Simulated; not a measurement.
A set of 12 reactions (redistribution), with CCSD(T)/CBS values in kJ/mol:

| reaction | ΔE |
| --- | --- |
| `[SiH3]C[SiH2]Br` + `C#C[SiH2][AlH][Cl]` → `C#C[SiH2][AlH][SiH3]` + `ClC[SiH2]Br` | 234.7 |
| `CN([SiH2]O)[SiH](F)F` + `CO[SiH2]S[SiH3]` → `CO[SiH2]S[SiH](F)F` + `CN([SiH3])[SiH2]O` | 30.4 |
| `N[Si](O)(O)[TeH]` + `NC[SiH](N)O` → `NC[TeH]` + `N[SiH](O)[Si](N)(O)O` | 112.6 |
| `[CH3][Al]([Cl])[BH]O` + `CO[SiH2][SiH3]` → `OBO[SiH2][SiH3]` + `[CH3][Al]([CH3])[Cl]` | -278.4 |
| `N[SiH](O)[Si](N)(F)F` + `N[SiH2][NH][GeH2][NH2]` → `N[SiH2]N[SiH](N)O` + `[NH2][GeH2][Si](N)(F)F` | -82.9 |
| `[GeH3][SiH]1CO1` + `CS[SiH2]I` → `I[SiH]1CO1` + `CS[SiH2][GeH3]` | 2.9 |
| `[OH][Zr]([OH])([SH])[SH]` + `C[N](C)[Mg][SH]` → `[OH][Zr]([SH])([SH])[SH]` + `C[N](C)[Mg][OH]` | 54.4 |
| `OCN[SiH2]O` + `[AlH2][BH]Cl` → `O[SiH2][AlH2]` + `OCNBCl` | -83.0 |
| `O[BH][GaH2]` + `C[SiH]1SS1` → `OB[SiH]1SS1` + `[CH3][GaH2]` | 4.1 |
| `CN[SiH](N)S` + `[CH3][Mo]([CH3])(=[O])=[O]` → `CN[SiH](C)S` + `[CH3][Mo]([NH2])(=[O])=[O]` | -28.6 |
| `CB[SiH2]SC` + `OBF` → `CBBF` + `CS[SiH2]O` | 63.2 |
| `FBN[CH2][SnH3]` + `OC(F)[SiH3]` → `F[CH]([SiH3])[SnH3]` + `OCNBF` | 12.8 |

Gas-phase electronic energies from the program, PBE0-D4/def2-TZVP geometries. CBS: MP2 limit from def2 TZ/QZ plus the TZ coupled-cluster correction, frozen cores. This one scheme is used for every species. DFT in def2-TZVPP. B3LYP here is the variant with VWN-RPA as its local correlation; programs differ in this. def2 core potentials past Kr. For Br, Ga, Ge, I, Mg, Mo, Sn, Te, Zr outer-core shells are correlated without core-valence functions, which leaves a few kJ/mol of doubt a bond. Scalar relativity is left out up to krypton. One conformer a species, not always the lowest.

Problem. Give the mean, mean absolute and largest difference (level minus CCSD(T)/CBS, kJ/mol) for: PBE-D4, r2SCAN-D4, B3LYP-D4, ωB97X-V, ωB97M-V, B2PLYP, PBE0, HF/def2-TZVPP, MP2/def2-TZVPP, SCS-MP2/def2-TZVPP, CCSD/def2-TZVPP, CCSD(T)/def2-TZVPP, HF/def2-QZVPP, CCSD/CBS(def2). (Best estimate.)

Solution. Computed: 
```
             level  mean  mean absolute  largest
            PBE-D4  -4.2            8.8    -39.8
         r2SCAN-D4  -2.7            4.1    -19.8
          B3LYP-D4  -1.4            2.8     -6.7
           ωB97X-V   0.7            3.2      9.9
           ωB97M-V   0.4            3.0      7.6
            B2PLYP  -0.1            1.9      6.8
              PBE0  -1.5            5.2    -21.1
     HF/def2-TZVPP   7.7            9.5     51.9
    MP2/def2-TZVPP  -0.3            3.2    -10.5
SCS-MP2/def2-TZVPP   1.1            2.3     13.1
   CCSD/def2-TZVPP   1.5            1.9      8.9
CCSD(T)/def2-TZVPP  -0.1            1.4      2.9
     HF/def2-QZVPP   7.6            9.6     52.3
    CCSD/CBS(def2)   1.6            2.1     11.0
```

The largest T1 diagnostic in the set is 0.025, for `[CH3][Mo]([CH3])(=[O])=[O]` (customary mark 0.02).

CCSD(T)/CBS is a level of theory with its own doubt, and the functionals carry their triple-zeta basis error, so these figures describe this set and don't rank the functionals.

Wall-clock times of runs on species here (5 to 15 atoms): PBE-D4/def2-TZVPP single point (48 runs), 1.4 to 14 s each on 2 to 4 threads, plus one NVIDIA H100 GPU for 8 of the runs; r2SCAN-D4/def2-TZVPP single point (48 runs), 2.5 to 19 s each on 2 to 4 threads, plus one NVIDIA H100 GPU for 8 of the runs; wB97X-V/def2-TZVPP single point (48 runs), 3.3 to 32 s each on 2 to 4 threads, plus one NVIDIA H100 GPU for 8 of the runs; MP2/def2-QZVPP single point (47 runs), 4 to 98 s each on 2 to 4 threads, plus one NVIDIA H100 GPU for 8 of the runs; CCSD(T)/def2-QZVPP single point, 80 s on 2 threads; PBE0-D4/def2-TZVP vibrational analysis (31 runs), 33 s to 11 min each on 2 to 4 threads. They ran on various AMD EPYC, Arm Neoverse and Intel Xeon processors (where recorded). Some hosts and some GPUs were shared with other jobs. The program was a development build.
